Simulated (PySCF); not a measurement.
Si(Cl)(F)2(SMe) (CH3ClF2SSi), SMILES F[Si](SC)(Cl)F. Atoms are numbered in the order given.

```xyz
9

C     -2.3453    -0.1199    -0.4708
S     -1.1186     1.2354    -0.4224
Si     0.5760     0.0522    -0.1430
F      0.8314    -0.9365    -1.3868
F      1.8551     1.0104    -0.0053
Cl     0.4439    -1.1366     1.5038
H     -3.3248     0.3537    -0.6171
H     -2.1453    -0.7999    -1.3099
H     -2.3482    -0.6745     0.4773
```
Charge 0, spin multiplicity 1.

The structure is a stationary point at ωB97X-D3(BJ)/def2-SVP. This is a generated structure with no PubChem entry under its InChIKey; it may be hypothetical. One conformer was computed; it need not be the lowest.

Level of theory: PBE/def2-TZVP in PySCF.

Atomic charges (e):

```
atom  meta-Löwdin  Mulliken
----  -----------  --------
C1              ?     -0.34
S2          -0.13     -0.15
Si3          1.29      0.71
F4              ?     -0.25
F5              ?     -0.25
Cl6         -0.26     -0.18
H7              ?      0.15
H8              ?      0.16
H9              ?      0.15
```

**Question.** Some entries are withheld; supply them. (An estimate is asked for; the answer gives what the named calculation found.)

**Answer.** 
- C1, meta-Löwdin: -0.40
- F4, meta-Löwdin: -0.47
- F5, meta-Löwdin: -0.46
- H7, meta-Löwdin: 0.15
- H8, meta-Löwdin: 0.14
- H9, meta-Löwdin: 0.14

Computed Mayer and Wiberg (Löwdin basis) orders of the bonds:
| bond | Mayer | Wiberg |
|---|---|---|
| C1–S2 | 1.01 | 1.43 |
| S2–Si3 | 1.26 | 1.61 |
| Si3–F4 | 1.17 | 1.74 |
| Si3–F5 | 1.18 | 1.76 |
| Si3–Cl6 | 1.21 | 1.87 |
| C1–H7 | 0.94 | 0.93 |
| C1–H8 | 0.95 | 0.93 |
| C1–H9 | 0.95 | 0.93 |
